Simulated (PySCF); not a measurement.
Deuteron quadrupole couplings in `C=CC(F)(F)C/C=C(/C)CF`

C₈H₁₁F₃.
Numbering: `[CH2:1]=[CH:2][C:3]([F:4])([F:5])[CH2:6]/[CH:7]=[C:8](/[CH3:9])[CH2:10][F:11]` (hydrogens: H12, H13 on C1; H14 on C2; H15, H16 on C6; H17 on C7; H18, H19, H20 on C9; H21, H22 on C10)

Cartesian coordinates in Å at the GFN2-xTB level; atoms count from 1:
```xyz
22
C8H11F3 angstrom
C      2.2945    0.7440    1.0154
C      2.1035   -0.3625    0.3247
C      1.8137   -0.3825   -1.1473
F      2.5761   -1.3439   -1.7593
F      2.1923    0.7851   -1.7478
C      0.3349   -0.6572   -1.4580
C     -0.5291    0.3904   -0.8319
C     -1.4126    0.2095    0.1427
C     -2.2154    1.3400    0.7098
C     -1.6935   -1.1382    0.7594
F     -0.5474   -1.7379    1.2381
H      2.4785    0.7178    2.0747
H      2.2793    1.7135    0.5460
H      2.1146   -1.3429    0.7750
H      0.2222   -0.6305   -2.5459
H      0.1049   -1.6585   -1.0986
H     -0.3739    1.3874   -1.2216
H     -3.2807    1.1275    0.6265
H     -2.0010    2.2677    0.1880
H     -1.9816    1.4703    1.7658
H     -2.1216   -1.8347    0.0283
H     -2.3681   -1.0451    1.6150
```

Level: PBE0/pcSseg-1 (PySCF, non-relativistic); Q(2H) = 0.00286 b; rigid geometry, the same for H and D, with no vibrational averaging.

Question: Rank these positions by the coupling χzz of a deuteron there, largest first.
A. H14 (vinylic hydrogen)
B. H19 (methyl hydrogen)
C. H16 (methylene hydrogen)
D. H12 (vinylic hydrogen)
E. H13 (vinylic hydrogen)
F. H21 (methylene hydrogen)

Answer: D (228 kHz), E (224 kHz), A (220 kHz), B (213 kHz), C (204 kHz), F (192 kHz).

Question: What are Vzz, η and χzz (234.96 MHz × Q × Vzz) at all hydrogens?

Answer: 
```json
{"atom": "H12", "bonded to": "C1", "bond length (Å)": "1.075", "Vzz (au)": "0.3392", "η": "0.04", "χzz (kHz)": "228"}
{"atom": "H13", "bonded to": "C1", "bond length (Å)": "1.077", "Vzz (au)": "0.3329", "η": "0.04", "χzz (kHz)": "224"}
{"atom": "H14", "bonded to": "C2", "bond length (Å)": "1.079", "Vzz (au)": "0.3268", "η": "0.08", "χzz (kHz)": "220"}
{"atom": "H15", "bonded to": "C6", "bond length (Å)": "1.094", "Vzz (au)": "0.2980", "η": "0.01", "χzz (kHz)": "200"}
{"atom": "H16", "bonded to": "C6", "bond length (Å)": "1.088", "Vzz (au)": "0.3033", "η": "0.04", "χzz (kHz)": "204"}
{"atom": "H17", "bonded to": "C7", "bond length (Å)": "1.082", "Vzz (au)": "0.3225", "η": "0.07", "χzz (kHz)": "217"}
{"atom": "H18", "bonded to": "C9", "bond length (Å)": "1.089", "Vzz (au)": "0.3111", "η": "0.03", "χzz (kHz)": "209"}
{"atom": "H19", "bonded to": "C9", "bond length (Å)": "1.086", "Vzz (au)": "0.3166", "η": "0.03", "χzz (kHz)": "213"}
{"atom": "H20", "bonded to": "C9", "bond length (Å)": "1.089", "Vzz (au)": "0.3108", "η": "0.03", "χzz (kHz)": "209"}
{"atom": "H21", "bonded to": "C10", "bond length (Å)": "1.097", "Vzz (au)": "0.2854", "η": "0.08", "χzz (kHz)": "192"}
{"atom": "H22", "bonded to": "C10", "bond length (Å)": "1.094", "Vzz (au)": "0.2892", "η": "0.07", "χzz (kHz)": "194"}
```

Question: How does χzz go with the bond length over the 11 C–H bonds?

Answer: A straight-line fit has a slope of -15.8 kHz for each 0.01 Å, with a correlation coefficient of -0.97, over lengths from 1.075 to 1.097 Å. The longer bonds have the smaller couplings here.

Question: A static deuteron (I = 1) shows a doublet split by (3/2)χ, (3/4)χ(1 + η) and (3/4)χ(1 − η) with the field along z, y and x of the gradient. What are these for H20?

Answer: With |χ| = 208.8 kHz and η = 0.026: 313, 161 and 153 kHz, to first order and without motion.

One conformer (not necessarily the lowest) at the GFN2-xTB geometry, without solvent, vibrations or thermal averaging. GFN2-xTB bond lengths can be off by several hundredths of an ångström, more for odd bonds, and the gradients follow them. With a basis this small, the couplings can be 20 % off.

The PBE0/pcSseg-1 NMR shielding run behind this (22 atoms in its input) needed 45 s of wall time on one thread (processor not recorded).
